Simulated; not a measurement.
Calculated with an electronic-structure code (gas phase, PBE0-D4/def2-TZVP geometries, no zero-point term in ΔE). CCSD(T)/CBS is the MP2 limit (def2-TZVPP, def2-QZVPP) plus CCSD(T) − MP2 in def2-TZVPP, frozen cores. This one scheme is used for every species. Functionals use def2-TZVPP. One conformer a species, not always the lowest.

Reaction (ligand exchange at the Si–O bond): `C[Si@H](O)O[Si@@H](O)F` + `C=C[SiH](O)O` → `C=C[Si@@H](O)O[Si@@H](C)O` + `O[SiH](O)F`

`C[Si@H](O)O[Si@@H](O)F`:

Z-matrix (Å, degrees):
```
C
Si 1 1.844
H 1 1.092 2 111.0
H 1 1.092 2 110.7 3 -120.5
H 1 1.093 2 110.3 3 119.9
O 2 1.659 1 108.0 3 -64.9
O 2 1.640 1 110.0 3 177.2
H 2 1.484 1 113.4 3 56.2
H 6 0.958 2 117.1 1 144.7
Si 7 1.626 2 135.0 1 103.2
O 10 1.624 7 111.1 2 -18.2
F 10 1.591 7 107.1 2 102.4
H 10 1.467 7 111.4 2 -140.3
H 11 0.964 10 115.7 7 31.8
```

`C=C[SiH](O)O`:

```xyz
11

C    -0.640   -1.635    0.673
C    -0.134   -0.447    0.995
Si    0.060    0.938   -0.217
O    -0.442    0.317   -1.655
O     1.608    1.493   -0.261
H    -0.737   -2.438    1.398
H    -0.978   -1.849   -0.337
H     0.188   -0.284    2.023
H    -0.720    2.147    0.138
H    -0.507    0.921   -2.395
H     2.300    0.837   -0.361
```

`C=C[Si@@H](O)O[Si@@H](C)O`:

```xyz
18

C     0.161   -0.737   -3.256
C     0.111   -1.333   -2.068
Si    1.078   -0.741   -0.611
O     1.708    0.727   -1.041
O     0.107   -0.581    0.689
Si   -0.893    0.583    1.287
C    -1.127    0.340    3.102
O    -0.218    2.062    1.053
H    -0.420   -1.087   -4.105
H     0.788    0.134   -3.425
H    -0.537   -2.200   -1.949
H     2.178   -1.659   -0.222
H     2.554    0.961   -0.655
H    -2.181    0.475    0.550
H    -0.168    0.389    3.624
H    -1.582   -0.632    3.306
H    -1.780    1.115    3.511
H     0.222    2.185    0.208
```

`O[SiH](O)F`:

```xyz
7

O    -1.033   -0.802   -0.371
Si    0.040    0.382   -0.053
O     0.772    0.055    1.354
F     1.080    0.434   -1.262
H    -1.310   -0.938   -1.278
H    -0.553    1.721    0.059
H     1.004   -0.853    1.551
```

```csv
level,ΔE (eV)
PBE,0.05
CCSD(T)/def2-TZVPP,0.04
```

Question: What does CCSD(T)/CBS give? (An estimate is asked.)

Answer: The calculation gave: +0.04 eV. The listed levels differ from it by 0.01, 0.00 eV.

Largest T1 diagnostic among the species: 0.012.

CCSD(T)/CBS has its own doubt, a few kJ/mol and more with outer-core shells, so smaller differences from it don't rank the levels.

Wall-clock times of runs on species here (7 to 18 atoms): PBE0-D4/def2-TZVPP single point (4 runs), 1.7 to 10 s each on 2 to 4 threads, plus one NVIDIA H100 GPU for 2 of the runs; MP2/def2-QZVPP single point (3 runs), 6 to 20 s each on 2 to 4 threads, plus one NVIDIA H100 GPU for 2 of the runs; CCSD(T)/def2-TZVPP single point (4 runs), 2.9 s to 2.3 min each on 2 to 4 threads, plus one NVIDIA H100 GPU for 3 of the runs; PBE0-D4/def2-TZVP vibrational analysis (2 runs), 54 s to 2.1 min each on 2 to 4 threads. They ran on AMD EPYC 7R13 or Arm Neoverse V2 (where recorded). Some hosts and some GPUs were shared with other jobs. The program was a development build.
